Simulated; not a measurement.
Compare A (`[SiH3]O/C=[CH]\[GaH2]`) with its isomer B (`O/[C]([GaH2])=C/[SiH3]`).

Calculated with an electronic-structure code (gas phase, PBE0-D4/def2-TZVP geometries, no zero-point term in ΔE). CCSD(T)/CBS is the MP2 limit (def2-TZVPP, def2-QZVPP) plus CCSD(T) − MP2 in def2-TZVPP, frozen cores. Double bonds are as drawn, so ΔE can hold a change between cis and trans. Functionals use def2-TZVPP. B3LYP here is the variant with VWN-RPA as its local correlation; programs differ in this. For Ga outer-core shells are correlated without core-valence functions, which leaves a few kJ/mol of doubt a bond. Scalar relativity is left out up to krypton. One conformer a species, not always the lowest. Close contacts that the SMILES don't draw, and that count in the energies: H···Ga 2.02 Å in `[SiH3]O/C=[CH]\[GaH2]`.

Question: Which isomer does CCSD(T)/CBS put lower? Give the gap. (Best estimate.)

Answer: The calculation gave: A, by 100.9 kJ/mol.

Question: Give E(B) − E(A) in kJ/mol with CCSD(T)/def2-SVP, HF/def2-TZVPP, BLYP-D4, CCSD/def2-TZVPP, PBE0-D4, ωB97M-V, B3LYP. (Estimate.)

Answer: The calculation gave: CCSD(T)/def2-SVP 90.0, HF/def2-TZVPP 103.0, BLYP-D4 89.8, CCSD/def2-TZVPP 104.3, PBE0-D4 92.3, ωB97M-V 97.6, B3LYP 91.3. None reverses the order clearly.

Question: Does the order hold for the free energy at 298.15 K (harmonic terms from PBE0-D4)? (Best estimate.)

Answer: Computed: Yes: G(B) − G(A) = +94.6 kJ/mol, for one conformer each.

Largest T1 diagnostic: 0.014.

From PBE to PBE0 (25 % exact exchange), in def2-TZVPP and without D4, E(B) − E(A) moves by +7.1 kJ/mol. The D4 term adds +4.2 kJ/mol with B3LYP and +2.1 kJ/mol with PBE0; it sums over pairs of atoms, weighted by their polarisabilities, and B3LYP, whose exchange is more repulsive, gets the larger term.

Wall-clock times of runs on species here (12 atoms): BLYP-D4/def2-TZVPP single point (2 runs), 2 to 3.4 s each; B97M-V/def2-TZVPP single point (2 runs), 6.5 to 16 s each; CCSD(T)/def2-SVP single point (2 runs), 8 to 15 s each; MP2/def2-QZVPP single point (2 runs), 27 to 44 s each; PBE0-D4/def2-TZVP relaxation (2 runs), 52 s to 2 min each; CCSD(T)/def2-TZVPP single point (2 runs), 3.2 to 7.2 min each. They ran on 4 threads of Arm Neoverse V1 or Intel Xeon Platinum 8581C. The hosts were shared with other jobs. The program was a development build.
